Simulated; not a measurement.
Reactions of CH₅GaO₂ (`C[O][GaH][OH]`).

Isolated molecules relaxed with PBE0-D4/def2-TZVP; ΔE leaves out vibrations. CCSD(T)/CBS adds triple-zeta CCSD(T) − MP2 to the extrapolated MP2 energy (def2 sets, frozen cores). This one scheme is used for every species. DFT in def2-TZVPP. B3LYP here is the variant with VWN-RPA as its local correlation; programs differ in this. No spin–orbit coupling; open shells (•) take unrestricted orbitals. Elements past krypton have def2 core potentials. For Br, Ga, Ge, Hf, Mg outer-core shells are correlated without core-valence functions, which leaves a few kJ/mol of doubt a bond. Scalar relativity is left out up to krypton. Each species was taken in one conformer, which may not be the lowest.

```json
{"reaction": "`C[O][GaH][OH]` + H₂ → `[OH][GaH2]` + CH₃OH", "r2SCAN-D4 (eV)": "0.48", "B2PLYP (eV)": "0.44", "B3LYP-D4 (eV)": "0.44", "PBE0-D4 (eV)": "0.36"}
{"reaction": "`C[O][GaH][OH]` + `[NH2][Hf]([OH])([OH])[OH]` → `C[O][Hf]([NH2])([OH])[OH]` + `[OH][GaH][OH]`", "r2SCAN-D4 (eV)": "-0.12", "B2PLYP (eV)": "-0.14", "B3LYP-D4 (eV)": "-0.12", "PBE0-D4 (eV)": "-0.12"}
{"reaction": "`C[O][GaH][OH]` + `C=NC[SiH3]` → `C=N[CH2][GaH][OH]` + `CO[SiH3]`", "r2SCAN-D4 (eV)": "-0.25", "B2PLYP (eV)": "-0.25", "B3LYP-D4 (eV)": "-0.28", "PBE0-D4 (eV)": "-0.25"}
{"reaction": "`C[O][GaH][OH]` → `[CH2]` (triplet) + `[OH][GaH][OH]`", "r2SCAN-D4 (eV)": "3.67", "B2PLYP (eV)": "3.82", "B3LYP-D4 (eV)": "3.87", "PBE0-D4 (eV)": "3.87"}
{"reaction": "`C[O][GaH][OH]` + `[Br][Mg][Br]` → `C[O][Ga]([OH])[Br]` + `[MgH][Br]`", "r2SCAN-D4 (eV)": "0.86", "B2PLYP (eV)": "0.84", "B3LYP-D4 (eV)": "0.81", "PBE0-D4 (eV)": "0.81"}
{"reaction": "`C[O][GaH][OH]` + `[OH]`• → `C[O][Ga][OH]`• + H₂O", "r2SCAN-D4 (eV)": "-1.70", "B2PLYP (eV)": "-1.71", "B3LYP-D4 (eV)": "-1.70", "PBE0-D4 (eV)": "-1.71"}
{"reaction": "`C[O][GaH][OH]` + H₂O → `[OH][GaH][OH]` + CH₃OH", "r2SCAN-D4 (eV)": "-0.05", "B2PLYP (eV)": "-0.06", "B3LYP-D4 (eV)": "-0.03", "PBE0-D4 (eV)": "-0.04"}
{"reaction": "`C[O][GaH][OH]` + `CC(=S)[O][GeH3]` → `C[O][GaH][CH3]` + `OC(=S)[O][GeH3]`", "r2SCAN-D4 (eV)": "0.28", "B2PLYP (eV)": "0.38", "B3LYP-D4 (eV)": "0.33", "PBE0-D4 (eV)": "0.25"}
{"reaction": "`C[O][GaH][OH]` + `[OH][Hf]([OH])([Cl])[Cl]` → `C[O][Hf]([OH])([Cl])[Cl]` + `[OH][GaH][OH]`", "r2SCAN-D4 (eV)": "-0.18", "B2PLYP (eV)": "-0.20", "B3LYP-D4 (eV)": "-0.18", "PBE0-D4 (eV)": "-0.18"}
```

Question: Give the CCSD(T)/CBS values in the same order. (Best estimate.)

Answer: The calculation gave: 0.47, -0.12, -0.28, 3.87, 0.87, -1.66, -0.02, 0.42, -0.18 eV.

Largest T1 diagnostic: 0.017, for `C[O][Ga][OH]`•.

Wall times of runs on species here (2 to 13 atoms): PBE0-D4/def2-TZVPP single point (22 runs), 0.05 to 17 s each on 2 to 4 threads, plus one NVIDIA H100 GPU for 2 of the runs; r2SCAN-D4/def2-TZVPP single point (22 runs), 0.2 to 20 s each on 2 to 4 threads, plus one NVIDIA H100 GPU for 2 of the runs; CCSD(T)/def2-TZVPP single point (22 runs), 0.1 s to 7.4 min each on 2 to 4 threads, plus one NVIDIA H100 GPU for 5 of the runs; PBE0-D4/def2-TZVP vibrational analysis (18 runs), 0.15 s to 9.2 min each on 2 to 4 threads, plus one NVIDIA H100 GPU for 3 of the runs. They ran on various AMD EPYC, Arm Neoverse and Intel Xeon processors (where recorded). Some hosts and some GPUs were shared with other jobs. The program was a development build.
